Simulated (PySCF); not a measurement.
Isomers of C2H4BNO2. Method used: PBE0-D3(BJ)/def2-SVP geometry optimisation, gas phase in PySCF. Energies are electronic, without zero-point or thermal terms, for one conformer each. No frequencies were run at this level. Point groups hold within 0.08 Å.

**Question.** Order them by energy at this level, lowest first, and give relative energies in kcal/mol.
A. `[OH:1][B:2]([OH:3])[C@H:4]1[CH:5]=[N:6]1` with H–O1–B2–O3 0°, O1–B2–O3–H 3°, O1–B2–C4–C5 157°
B. `[CH3:1][O:2][B:3]([OH:4])[C:5]#[N:6]` with C1–O2–B3–O4 0°, O2–B3–O4–H 180°

**Answer.** B (0.0), A (33.8).

As drawn, the lower has a C≡N group, which the higher lacks; the higher has a three-membered ring and a C=N bond, which the lower lacks.

| SMILES | E (Eh) | E rel (kcal/mol) | dipole (D) | point group | A, B, C (MHz) |
| --- | --- | --- | --- | --- | --- |
| COB(O)C#N | -308.18180 | 0.0 | 3.86 | near Cs | 8143, 2228, 1769 |
| OB(O)[C@H]1C=N1 | -308.12801 | 33.8 | 3.44 | C1 | 7815, 2632, 2177 |

**Question.** How do the relative energies change in single points at B3LYP/pcSseg-2 (no added dispersion term) on the same geometries?

**Answer.** 
```
         SMILES  PBE0-D3(BJ)/def2-SVP (kcal/mol)  B3LYP/pcSseg-2 (kcal/mol)  shift
      COB(O)C#N                              0.0                        0.0    0.0
OB(O)[C@H]1C=N1                             33.8                       39.4   +5.6
```

Each column counts from its own lowest isomer. The order is unchanged; the largest shift is 5.6 kcal/mol.

Wall times with 10 atoms in the input: PBE0-D3(BJ)/def2-SVP geometry optimisation (2 runs), 16 to 35 s each; B3LYP/pcSseg-2 NMR shielding (2 runs), 27 to 56 s each. They ran on one thread of various Arm Neoverse processors (where recorded). This isn't a like-for-like benchmark. Some hosts were shared, so the times are rough.
